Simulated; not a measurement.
Molecule: C7H10N (charge +1, singlet). It need not be the lowest isomer of its formula. 
Structure (B3LYP-D3(BJ)/def2-TZVP minimum search):
```xyz
18

C      2.4132    -1.1031    -0.0881
C      1.1999    -0.2375    -0.0753
C      1.2064     1.1370    -0.2161
C      0.0061     1.8364    -0.1878
C     -1.1988     1.1651    -0.0192
C     -1.2014    -0.2094     0.1213
C     -2.4204    -1.0465     0.3075
N     -0.0028    -0.8406     0.0862
H      3.3086    -0.5014    -0.2184
H      2.5052    -1.6569     0.8492
H      2.3648    -1.8273    -0.9047
H      2.1480     1.6492    -0.3464
H      0.0097     2.9128    -0.2980
H     -2.1368     1.6994     0.0043
H     -2.3717    -1.5999     1.2483
H     -2.5223    -1.7701    -0.5047
H     -3.3108    -0.4239     0.3233
H     -0.0061    -1.8496     0.1895
```
Charge +1, spin multiplicity 1.

Total electronic energies in hartree. Correlated levels leave the core frozen unless marked. No spin-orbit coupling. No relativistic terms. CBS(X,Y): correlation extrapolated as X^-3; Hartree-Fock from the larger set. The bracket is a focal-point correction in the basis named.

```
level                                                     program  energy (Eh)
-------------------------------------------------  --------------  -----------
HF/cc-pVTZ                                                unnamed   -325.27422
PBE0-D4/def2-TZVP                                 unnamed + dftd4   -327.04224
LC-wPBE-D4/def2-TZVPD                             unnamed + dftd4   -327.20972
B2GP-PLYP/def2-TZVPD                                      unnamed   -327.05810
SCS-MP2/6-31G*                                            unnamed   -326.18056
SCS-MP2/cc-pVTZ                                           unnamed   -326.57976
CCSD/cc-pwCVTZ                                            unnamed   -326.65526
CCSD(T)/STO-3G                                            unnamed   -321.82320
RI-MP2/CBS(cc-pVTZ,cc-pVQZ)+[CCSD(T)-MP2]/cc-pVTZ         unnamed    -326.8681
```

Totals of different functionals don't rank their quality; only differences between species are comparable.
